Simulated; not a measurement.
Problem. Coherent X-ray form factor from a spherical all-electron density. Method: scalar-relativistic Kohn-Sham, Slater X-alpha with alpha = 0.715, spin-polarised, spherical densities, finite nucleus; Fermi nuclear charge, rms radius of each element as measured or else 0.836 A^(1/3) + 0.57 fm; computed with a radial shooting solver on a logarithmic mesh with Libxc functionals.

| sin(theta)/lambda (1/angstrom) | f0 (electrons) |
|---|---|
| 0.05 | 81.896 |
| 0.1 | 78.981 |
| 0.15 | 75.099 |
| 0.2 | 70.968 |
| 0.25 | 66.952 |
| 0.3 | 63.165 |
| 0.4 | 56.309 |
| 0.5 | 50.384 |
| 0.6 | 45.347 |
| 0.8 | 37.416 |
| 1 | 31.323 |
| 1.25 | 25.298 |
| 1.5 | 20.810 |
| 2 | 15.643 |

The species is in the configuration that NIST lists as its ground one. Which atom or ion scatters so?

Solution. The polonium ion Po+, [Hg] 6p3. Extrapolating in s^2 from the first two rows gives f0(0) = 82.9, near the electron count 83; among species with that count, the fall with angle is slower the higher Z, and the table is that of Z = 84; from so few rows the species is fixed only to a neighbour or two.

Run time: the calculation behind this took 0.42 s of wall time on one thread (processor not recorded).
